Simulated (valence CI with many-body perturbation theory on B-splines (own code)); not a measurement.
**Lv84+: key properties**

Calculated by relativistic CI+MBPT: four valence electrons over a frozen Dirac-Fock core [Ar] 3d10, a basis of 11 s, 11 p, 10 d, 8 f, 5 g, 2 h functions for each j, with the one-electron correlation potential Σ1 (screened to all orders), the two-electron term Σ2, the three-electron term Σ3, Breit, model QED; selected single and double excitations, second order for the rest, scaled by the run's own slope (own B-spline code, finite nucleus).

The last digits are not significant, and no measured levels were compared; by estimate large intervals hold to a few tenths of a per cent, small ones and those within an open d or f shell to about a per cent. Among the levels kept, up to 450 cm⁻¹ of a level comes from second order outside the variational space, and about a tenth of that is noise between levels of different J, which matters for small intervals. The list stops below the first excitations out of the core. The start configuration was taken from a lighter ion of the sequence.

Levels are named by their leading jj configuration (3d3/2^4 stands for four electrons in 3d with j = 3/2), which in mixed levels can hold well under half, so a name can repeat and another be missing.

Rates and lifetimes use the calculated energies. Strong lines usually hold to 10 to 20 %, long lifetimes can be off by a factor of two.

Problem. What is the ground level?

Solution. (4s^2 4p1/2^2) J=0, composition 67 % 4s2 4p2 3P + 33 % 4s2 4p2 1S.

Problem. Among levels below 27465 × 10³ cm⁻¹, which E1 lines absorb most strongly from the ground level?

Solution. to (4s^2 4p1/2 4d3/2) J=1 at 0.8137 nm, f = 2.61; to (4s 4p1/2^2 4p3/2) J=1 at 0.8726 nm, f = 1.01; to (4s^2 4p1/2 5s) J=1 at 0.3711 nm, f = 0.115.

Problem. Where does the other parity begin?

Solution. At (4s 4p1/2^2 4p3/2) J=2, 11258 × 10³ cm⁻¹.

Problem. Name the longest-lived excited levels whose lifetime is computed, and their main decay.

Solution. (4s^2 4p1/2 4p3/2) J=2 at 9543.1 × 10³ cm⁻¹ lives 342 ps, mostly by E2 to (4s^2 4p1/2^2) J=0; (4s^2 4p1/2 4p3/2) J=1 at 9487.6 × 10³ cm⁻¹ lives 122 ps, mostly by M1 to (4s^2 4p1/2^2) J=0.

Problem. What is the ionisation energy?

Solution. 8533.9 eV.

Cost: the run behind this took 2.3 min of wall time on one thread of AMD EPYC 7R43 (Zen 3). The host was shared with other jobs.
